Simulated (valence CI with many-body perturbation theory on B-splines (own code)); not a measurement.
**At71+: electric-dipole lines**

Calculated by valence CI with perturbative core correlation (CI+MBPT): four valence electrons over a frozen Dirac-Fock core [Ne], radial functions for each j: 11 s, 11 p, 10 d, 8 f, 5 g, 2 h, with the one-electron correlation potential Σ1, the two-electron term Σ2, the three-electron term Σ3, Breit, model QED; selected CI, second order for the rest, scaled by the run's own slope (own B-spline code, finite nucleus).

The last digits are not significant, and no measured levels were compared; by estimate large intervals hold to a few tenths of a per cent, small ones and those within an open d or f shell to about a per cent. Among the levels kept, up to 580 cm⁻¹ of a level comes from second order outside the variational space, and about a tenth of that is noise between levels of different J, which matters for small intervals.

Lines 101 to 150 of 549 in falling wavelength, among levels below 2937.2 eV, chosen from the strongest by gf and those to the six lowest levels. Wavelengths and rates use the calculated energies. Electric multipoles are in the length gauge with retardation, E1 and E2 with the static RPA response of the core. Weak lines are less certain than strong ones. Lines between different terms over intervals too small for the method are left out, as are lines whose strength nearly cancels. The highest levels of a list are the least certain.

Levels are named by their leading jj configuration (3d3/2^4 stands for four electrons in 3d with j = 3/2), which in mixed levels can hold well under half, so a name can repeat and another be missing. Letters in brackets count levels of one name in rising energy.

```tsv
λ vac (nm)	Upper	Lower	A (s⁻¹)	S (a.u.)
2.983	(3s 3p1/2 3d5/2^2) J=3 [b]	(3s 3p1/2 3p3/2 3d5/2) J=3 [d]	1.70e+11	1.56e-02
2.977	(3p1/2^2 3d5/2^2) J=2	(3p1/2^2 3p3/2 3d5/2) J=1	1.71e+11	1.11e-02
2.970	(3p1/2^2 3d3/2 3d5/2) J=3	(3s 3p1/2 3d3/2^2) J=2 [a]	8.64e+10	7.82e-03
2.969	(3p1/2^2 3d3/2 3d5/2) J=4	(3s 3p1/2 3d3/2^2) J=3	7.48e+10	8.70e-03
2.966	(3s^2 3d5/2^2) J=2	(3s^2 3p3/2 3d5/2) J=1	3.17e+11	2.04e-02
2.963	(3p1/2^2 3d5/2^2) J=4	(3p1/2^2 3p3/2 3d5/2) J=3	3.96e+11	4.57e-02
2.959	(3s^2 3d5/2^2) J=4	(3s^2 3p3/2 3d5/2) J=3	8.35e+11	9.61e-02
2.957	(3s 3p3/2^2 3d5/2) J=1 [a]	(3s 3p3/2^3) J=2	3.39e+11	1.30e-02
2.952	(3s 3p3/2^2 3d5/2) J=3 [a]	(3s 3p3/2^3) J=2	1.50e+11	1.33e-02
2.950	(3s 3p1/2 3d5/2^2) J=2 [b]	(3s 3p1/2 3p3/2 3d5/2) J=2 [c]	1.10e+11	7.00e-03
2.949	(3s 3p1/2 3d5/2^2) J=1 [a]	(3s 3p1/2 3p3/2 3d5/2) J=0	1.88e+11	7.14e-03
2.947	(3s 3p1/2 3d5/2^2) J=2 [b]	(3s 3p1/2 3p3/2 3d5/2) J=3 [d]	1.32e+11	8.34e-03
2.938	(3s 3p1/2 3d3/2 3d5/2) J=2 [d]	(3s 3p1/2 3p3/2 3d3/2) J=1 [d]	2.60e+11	1.63e-02
2.938	(3s 3p1/2 3d5/2^2) J=2 [b]	(3s 3p1/2 3p3/2 3d5/2) J=1 [c]	1.19e+11	7.44e-03
2.936	(3s 3p1/2 3d3/2 3d5/2) J=4 [b]	(3s 3p1/2 3p3/2 3d3/2) J=3 [b]	1.14e+11	1.28e-02
2.936	(3s 3p1/2 3d3/2 3d5/2) J=1 [b]	(3s 3p1/2 3p3/2 3d3/2) J=1 [c]	3.63e+11	1.36e-02
2.926	(3s 3p1/2 3d5/2^2) J=1 [a]	(3s 3p1/2 3p3/2 3d5/2) J=1 [c]	3.19e+11	1.18e-02
2.919	(3s 3p1/2 3d3/2 3d5/2) J=3 [d]	(3s 3p1/2 3p3/2 3d3/2) J=2 [d]	3.73e+11	3.20e-02
2.912	(3s^2 3p3/2 3d5/2) J=2	(3s^2 3p3/2^2) J=2	3.70e+11	2.26e-02
2.910	(3s 3p1/2 3d3/2 3d5/2) J=0	(3s 3p1/2 3p3/2 3d3/2) J=1 [c]	5.06e+11	6.15e-03
2.905	(3s 3p1/2^2 3d5/2) J=2	(3s 3p1/2^2 3p3/2) J=1	3.63e+11	2.20e-02
2.905	(3s 3p1/2 3d5/2^2) J=4 [a]	(3s 3p1/2 3p3/2 3d5/2) J=3 [a]	5.74e+11	6.25e-02
2.904	(3s 3p1/2 3d3/2 3d5/2) J=3 [b]	(3s 3p1/2 3p3/2 3d3/2) J=2 [b]	2.58e+11	2.18e-02
2.902	(3s^2 3d3/2 3d5/2) J=3	(3s^2 3p3/2 3d3/2) J=2	4.81e+11	4.06e-02
2.895	(3s 3p1/2 3d5/2^2) J=5	(3s 3p1/2 3p3/2 3d5/2) J=4 [b]	3.73e+11	4.90e-02
2.890	(3s 3p1/2 3d5/2^2) J=2 [a]	(3s 3p1/2 3p3/2 3d5/2) J=1 [a]	1.49e+11	8.87e-03
2.887	(3s 3p1/2 3d3/2 3d5/2) J=1 [c]	(3s 3p1/2 3p3/2 3d3/2) J=0 [b]	2.08e+11	7.40e-03
2.886	(3s 3p1/2 3p3/2 3d5/2) J=0	(3s 3p1/2 3p3/2^2) J=1 [b]	6.62e+11	7.85e-03
2.883	(3s^2 3p1/2 3d5/2) J=2	(3s^2 3p1/2 3p3/2) J=2	8.27e+10	4.89e-03
2.879	(3s 3p1/2 3d5/2^2) J=4 [b]	(3s 3p1/2 3p3/2 3d5/2) J=4 [c]	2.52e+11	2.67e-02
2.876	(3s^2 3d5/2^2) J=2	(3s^2 3p3/2 3d5/2) J=3	1.71e+11	1.01e-02
2.872	(3s 3p3/2^2 3d5/2) J=1 [b]	(3s 3p3/2^3) J=1	7.16e+11	2.51e-02
2.870	(3s 3p1/2 3d3/2 3d5/2) J=2 [a]	(3p1/2^2 3p3/2^2) J=2	2.07e+11	1.21e-02
2.869	(3s^2 3p1/2 3d5/2) J=3	(3s^2 3p1/2 3p3/2) J=2	4.77e+11	3.89e-02
2.867	(3s 3p1/2 3p3/2 3d5/2) J=2 [a]	(3s 3p1/2 3p3/2^2) J=2 [a]	3.69e+11	2.14e-02
2.865	(3p1/2^2 3d3/2 3d5/2) J=2	(3p1/2^2 3p3/2 3d3/2) J=1	1.96e+11	1.14e-02
2.863	(3s 3p1/2 3p3/2 3d5/2) J=3 [b]	(3s 3p1/2 3p3/2^2) J=3	3.94e+11	3.20e-02
2.857	(3s 3p1/2 3d3/2 3d5/2) J=1 [c]	(3s 3p1/2 3p3/2 3d3/2) J=1 [d]	2.04e+11	7.04e-03
2.857	(3p1/2^2 3p3/2 3d5/2) J=2	(3s 3p1/2 3p3/2 3d3/2) J=1 [a]	1.08e+11	6.23e-03
2.849	(3s 3p1/2 3d3/2 3d5/2) J=3 [c]	(3s 3p1/2 3p3/2 3d3/2) J=2 [c]	4.57e+11	3.65e-02
2.846	(3s 3p1/2 3d5/2^2) J=1 [b]	(3s 3p1/2 3p3/2 3d5/2) J=2 [d]	4.37e+11	1.49e-02
2.846	(3s 3p1/2 3d3/2 3d5/2) J=2 [b]	(3s 3p1/2 3p3/2 3d3/2) J=2 [b]	3.03e+11	1.72e-02
2.839	(3s^2 3d3/2 3d5/2) J=3	(3s^2 3p3/2 3d3/2) J=3	8.36e+10	6.61e-03
2.839	(3s 3p1/2 3d5/2^2) J=2 [b]	(3s 3p1/2 3p3/2 3d5/2) J=1 [b]	1.49e+11	8.42e-03
2.835	(3p1/2^2 3p3/2 3d5/2) J=1	(3p1/2^2 3p3/2^2) J=0	4.03e+11	1.36e-02
2.834	(3s 3p1/2 3p3/2 3d5/2) J=4 [b]	(3s 3p1/2 3p3/2^2) J=3	3.74e+11	3.78e-02
2.830	(3s 3p1/2 3d5/2^2) J=3 [b]	(3s 3p1/2 3p3/2 3d5/2) J=3 [c]	1.67e+11	1.31e-02
2.825	(3s 3p1/2 3p3/2 3d5/2) J=2 [d]	(3s 3p1/2 3p3/2^2) J=1 [b]	6.83e+11	3.80e-02
2.825	(3p1/2^2 3d3/2 3d5/2) J=4	(3p1/2^2 3p3/2 3d3/2) J=3	3.75e+11	3.75e-02
2.823	(3p1/2^2 3d5/2^2) J=2	(3s 3p1/2 3d3/2 3d5/2) J=2 [a]	1.68e+11	9.36e-03
```

Timing: the calculation behind this took 2.3 min of wall time on one thread of Intel Xeon Platinum 8259CL (Skylake/Cascade Lake). The host was shared with other jobs, which can slow a run.
